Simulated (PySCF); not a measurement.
# Finite-field polarisability of Ba⁺ (barium, charge +1)

[Xe] 6s1, 2S determinant. Calculation: PySCF 2.14, in x2c-TZVPPall with one added diffuse shell each of s, p, d type (12s8p7d2f1g, 94 functions); the spin-free X2C one-electron Hamiltonian (Gaussian nucleus). Frozen: [Kr] 4d10. Energy changes in a uniform field (μhartree):

```
axis  F (au)        HF       MP2      CCSD   CCSD(T)
   x  0.0011  -104.509   -69.351   -80.770   -78.325
   x  0.0022  -419.169  -277.598  -323.719  -313.854
```

(1) Derive α along x at CCSD(T) from the two fields.

(2) And the mean polarisability at each level?

Results:

(1) With ΔE = −αF²/2 − γF⁴/24, α = −(16 ΔE(F) − ΔE(2F))/(6F²) = 129.4 bohr³.

(2) HF 172.6, MP2 114.6, CCSD 133.4, CCSD(T) 129.4 bohr³.
